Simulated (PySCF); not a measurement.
## Curvature of the energy in the electron number along the noble gases, charge +1

Calculated with PySCF 2.14, in aug-cc-pVTZ-DK, spin-free X2C, aug-cc-pVTZ-PP with ECP10MDF, ECP, aug-cc-pVTZ-PP with ECP28MDF, ECP, aug-cc-pVTZ-PP with ECP60MDF, ECP: one orbital is emptied in steps, and each cell gives the departure of E from the straight line at half an electron, in eV (from a cubic fit). The exact functional gives zero.

```tsv
species	orbital	LDA	PBE	r2SCAN	PBE0	BHandHLYP	LC-wPBE	wB97X	UHF
Ne⁺	2p beta	-2.57	-2.47	-2.22	-1.69	-0.94	-1.09	-1.06	0.65
Ar⁺	3p beta	-1.57	-1.51	-1.39	-1.06	-0.64	-0.32	-0.42	0.30
Kr⁺	4p beta	-1.36	-1.31	-1.21	-0.93	-0.58	-0.20	-0.34	0.23
Xe⁺	5p beta	-1.16	-1.12	-1.02	-0.79	-0.51	-0.10	-0.25	0.19
Rn⁺	6p beta	-1.10	-1.06	-0.95	-0.75	-0.49	-0.07	-0.23	0.17
```

Problem. How does the mean departure depend on the functional?

Solution. LDA -1.55 eV; PBE -1.49 eV; r2SCAN -1.36 eV; PBE0 -1.04 eV; BHandHLYP -0.63 eV; LC-wPBE -0.36 eV; wB97X -0.46 eV; UHF 0.31 eV. Semilocal functionals are convex (delocalisation error), Hartree-Fock is concave or straight, and exact exchange removes curvature roughly in proportion to its share, so among the functionals the range-separated hybrids usually come closest to zero.

No spin-orbit coupling is included.

Run times: 40 timed runs behind this took 0.28 to 12 s of wall time each (median 2.9 s), on one thread of Arm Neoverse N1 or Arm Neoverse V1. The hosts were shared with other jobs.
